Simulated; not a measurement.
Task: The table gives one normalised radial function P(r) = r R(r) of Db6+ in [Rn] 5f13 (r in bohr). All-electron calculation, scalar-relativistic Kohn-Sham, r2SCAN, spin-unpolarised, spherical densities, finite nucleus; meta-GGA in the generalised Kohn-Sham scheme; Fermi nuclear charge, rms radius 5.96 fm (estimated from 0.836 A^(1/3) + 0.57 fm). Program: a radial shooting solver on a logarithmic mesh with Libxc functionals.

| r | P |
|---|---|
| 0.002327 | 0.0005 |
| 0.003104 | 0.0011 |
| 0.00414 | 0.0023 |
| 0.005521 | 0.0048 |
| 0.007364 | 0.0099 |
| 0.009822 | 0.0201 |
| 0.0131 | 0.0402 |
| 0.01747 | 0.0776 |
| 0.0233 | 0.1430 |
| 0.03108 | 0.2470 |
| 0.04146 | 0.3890 |
| 0.05529 | 0.5357 |
| 0.07375 | 0.5981 |
| 0.09836 | 0.4419 |
| 0.1312 | -0.0082 |
| 0.175 | -0.5849 |
| 0.2334 | -0.8286 |
| 0.3113 | -0.3434 |
| 0.4151 | 0.6534 |
| 0.5537 | 1.3757 |
| 0.7385 | 1.3058 |
| 0.985 | 0.7515 |
| 1.314 | 0.2731 |
| 1.752 | 0.0596 |
| 2.337 | 0.0068 |
| 3.117 | 0.0003 |
| 4.157 | 0.0000 |

Which n and l does it have? It may be an empty orbital.

Result: n = 5, l = 2: the number of nodes gives n - l - 1 = 2, the rise at small r (about r^(l+1), flatter next to the nucleus through relativity) gives l, and the extent must fit the shell. The curve is that of 5d. 5d: eigenvalue -260.16 eV, 2 radial nodes at r = 0.131, 0.346 bohr, <r> = 0.673 bohr, 90 % of the charge inside 0.973 bohr.

Run time: the calculation behind this took 0.1 s (wall time) on one thread (processor not recorded).
